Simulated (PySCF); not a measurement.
O3S, triplet, at a GFN2-xTB geometry (a higher spin typed on purpose: for a closed-shell molecule this is an excited state), with bond 4-2 at 1.4 times its length. Base run: CASSCF(4,4)/6-31G* (PySCF).

The PySCF input:
```python
from pyscf import gto, scf, mcscf
import numpy

mol = gto.M(
    atom='''
O    -0.649726   -1.251538   -0.217753
S    -0.010213   -0.001428    0.281344
O    -0.749017    1.196340   -0.208932
O     1.990922    0.081847   -0.302943
''',
    basis='6-31g*',
    charge=0,
    spin=2,
    verbose=4,
)

mf = scf.ROHF(mol)
mf.kernel()
mc = mcscf.CASSCF(mf, 4, 4)
mc.fix_spin_(ss=2.0)
mc.kernel()
occ = numpy.linalg.eigvalsh(mc.fcisolver.make_rdm1(mc.ci, mc.ncas, mc.nelecas))[::-1]
ss = mc.fcisolver.spin_square(mc.ci, mc.ncas, mc.nelecas)[0]
print('natural occupations', occ.round(4), ' <S^2>', round(ss, 4))
```

Each row names what was changed in the base input (with any setting that the change needs).

| change | ΔE vs base (kcal/mol) | natural occupations | <S^2> of the state | core-seconds (rough) | outcome |
|---|---|---|---|---|---|
| base | 0.000 | 1.89 1.01 1.00 0.11 | 2.00 | 3 | converged |
| active space = 6 electrons, 5 orbitals | -3.56 | 1.98 1.90 1.01 1.00 0.11 | 2.00 | 10 | converged |
| fix_spin_ = off | 0.000 | 1.89 1.01 1.00 0.11 | 2.00 | 2 | converged |
| active space = 2 electrons, 4 orbitals | ___ | ___ | 2.00 | 4 | converged |
| correction = SC-NEVPT2 | -384.6 | 1.89 1.01 1.00 0.11 | 2.00 | 2 | converged |
| state_average = 2 states | ___ | - | - | 4 | converged |
| active space = 8 electrons, 6 orbitals | - | - | - | - | not converged |
| conv_tol = 1e-5 | 0.000 | 1.89 1.01 1.00 0.11 | 2.00 | 3 | converged |
| active space = 10 electrons, 9 orbitals | ___ | ___ | 2.00 | 20 | converged |
| active space = 6 electrons, 6 orbitals | -26.76 | 1.97 1.93 1.00 1.00 0.07 0.03 | 2.00 | 10 | converged |
| orbitals = fixed (CASCI); correction = SC-NEVPT2 | -385.2 | 1.95 1.00 1.00 0.05 | 2.00 | 1 | converged |

### Question
Fill in the missing entries.

### Answer

- active space = 2 electrons, 4 orbitals, ΔE vs base (kcal/mol): 16.02
- active space = 2 electrons, 4 orbitals, natural occupations: 1.00 1.00 0.00 0.00
- state_average = 2 states, ΔE vs base (kcal/mol): 7.33
- active space = 10 electrons, 9 orbitals, ΔE vs base (kcal/mol): -54.24
- active space = 10 electrons, 9 orbitals, natural occupations: 1.98 1.97 1.97 1.92 1.00 1.00 0.10 0.03 0.03

Active orbitals are taken around the Fermi level unless the row says otherwise; CASSCF can end in different local minima, and two programs can end on different orbitals. State-averaged rows give the lowest state.

Open shells are given as the SCF converged; they aren't shown to be the lowest states, and a large step between rows can be another state.
